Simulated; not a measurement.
Reactions of `CC[SiH](N)F`.

Computed with an electronic-structure code on PBE0-D4/def2-TZVP structures; ΔE is electronic, products minus reactants. CBS: MP2 limit from def2 TZ/QZ plus the TZ coupled-cluster correction, frozen cores. This one scheme is used for every species, atoms too. For atomizations the MP2-based limit and the directly extrapolated one differ by several kJ/mol either way, and by 10 to 25 for some Ge, Se and Sn compounds, so smaller differences from it don't rank the levels. Double bonds are as drawn, so ΔE can hold a change between cis and trans. DFT in def2-TZVPP. Open shells (•) are unrestricted, without spin–orbit coupling. Spin–orbit coupling would lower the free atoms: a little for C, F, Si. Elements past krypton have def2 core potentials. For Sn outer-core shells are correlated without core-valence functions, so the limit isn't a true one: a few kJ/mol of doubt a bond, and 10 to 20 or more in all where bonds break to atoms. One conformer a species, not always the lowest.

| reaction | PBE0-D4 (kJ/mol) | B2PLYP (kJ/mol) |
| --- | --- | --- |
| `CC[SiH](N)F` + H–F → `CC[SiH](F)F` + NH₃ | -82 | -91 |
| `CC[SiH](N)F` → 2 C• + F• + 8 H• + N• + Si• | 4927 | 4891 |
| `CC[SiH](N)F` + `[SiH3][SnH3]` → `CC[SiH2][SnH3]` + `N[SiH2]F` | 10 | 10 |
| `CC[SiH](N)F` → `C[SiH2]C(N)F` | 288 | 302 |
| `CC[SiH](N)F` → `N[SiH2]CCF` | 230 | 238 |
| `CC[SiH](N)F` + `C=C` → `C=C[SiH](N)CC` + H–F | 148 | 166 |
| `CC[SiH](N)F` + `OC/N=C\F` → `N[SiH](F)/N=C/F` + `CCCO` | -69 | -76 |
| `CC[SiH](N)F` → `C[SiH](F)CN` | 102 | 107 |
| `CC[SiH](N)F` → `CN([SiH3])CF` | 300 | 307 |
| `CC[SiH](N)F` → `NCC[SiH2]F` | 143 | 147 |

(1) Give the CCSD(T)/CBS values in the same order. (Estimate.)

Largest T1 diagnostic: 0.013, for `[SiH3][SnH3]`.

## Answers

(1) Computed: -85, 4947, 7, 308, 241, 154, -76, 108, 315, 146 kJ/mol.

Wall times of runs on species here (2 to 17 atoms): PBE0-D4/def2-TZVPP single point (17 runs), 0.15 to 4 s each on 2 to 4 threads, plus one NVIDIA H100 GPU for 2 of the runs; PBE0-D4/def2-TZVP vibrational analysis (11 runs), 1.2 s to 3.1 min each on 2 to 4 threads. They ran on various AMD EPYC, Arm Neoverse and Intel Xeon processors (where recorded). Some hosts and some GPUs were shared, so the times are rough. The program was a development build.
